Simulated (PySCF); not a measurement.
Two species compared at the same levels of theory.

First species: ClH₉Si₄.
SMILES: `[SiH3][SiH2][SiH2][SiH2]Cl`

Second species: C2H6Si2.
Bonds: Si1–C2, C2–C3 (triple), C3–Si4. Hydrogens: H5, H6, H7 on Si1; H8, H9, H10 on Si4.

Levels: B3LYP/def2-SVPD for dipole moment, HOMO energy, LUMO energy, HOMO–LUMO gap, static isotropic polarisability and electronic spatial extent ⟨r²⟩ about the centre of nuclear charge; TDDFT B3LYP/def2-SVPD for lowest singlet excitation; TDA B3LYP/def2-SVPD for lowest triplet excitation (Tamm–Dancoff); GFN2-xTB for rotational constant A and rotational constant C. Geometries: GFN2-xTB. Each species is one conformer at its optimised geometry, gas phase, non-relativistic unless stated; the electronic structure was computed with PySCF and density fitting.

Dipoles, sizes and rotational constants follow the conformer. The torsions of the flexible species, by atom-mapped SMILES:
- `[SiH3:1][SiH2:2][SiH2:3][SiH2:4][Cl:5]`: Si1–Si2–Si3–Si4 -52°, Si2–Si3–Si4–Cl5 -23°

**Question.** Which of the two has the higher dipole moment, and by how much?

**Answer.** The first: 1.33 D against 0.00 D, a difference of 1.33 D.

**Question.** Which of the two has the higher ⟨r²⟩, and by how much?

**Answer.** The first: 1742 bohr² against 931 bohr², a difference of 811 bohr².

**Question.** Which has the higher S1 energy?

**Answer.** The first: 6.00 eV against 5.64 eV, a difference of 0.36 eV.

**Question.** Which has the higher rotational constant A?

**Answer.** The second: 43.175 GHz against 1.780 GHz, a difference of 41.395 GHz.

**Question.** Which of the two has the higher HOMO–LUMO gap, and by how much?

**Answer.** The second: 7.22 eV against 6.91 eV, a difference of 0.31 eV.

**Question.** Which of the two has the higher rotational constant C, and by how much?

**Answer.** The second: 1.254 GHz against 0.682 GHz, a difference of 0.572 GHz.

**Question.** Which has the higher LUMO energy?

**Answer.** The second: -0.66 eV against -1.10 eV, a difference of 0.44 eV.

**Question.** Which has the higher HOMO energy?

**Answer.** The second: -7.88 eV against -8.01 eV, a difference of 0.13 eV.

On the first: The dipole equals about 4.4 × 10⁻³⁰ C·m (1 D = 3.33564 × 10⁻³⁰ C·m). The 8 singlets span 6.00 to 6.99 eV, and their oscillator strengths add up to 0.23.

On the second: The principal polarisabilities are 63.2, 63.2 and 114.7 au; their mean is the isotropic value. The 8 singlets span 5.64 to 7.57 eV, and their oscillator strengths add up to 1.14.

Time and hardware: of two timed runs behind this (TDDFT B3LYP/def2-SVPD; inputs of 10 to 14 atoms), the shorter needed 8.9 s of wall time and the longer 28 s, on one thread (processor not recorded).
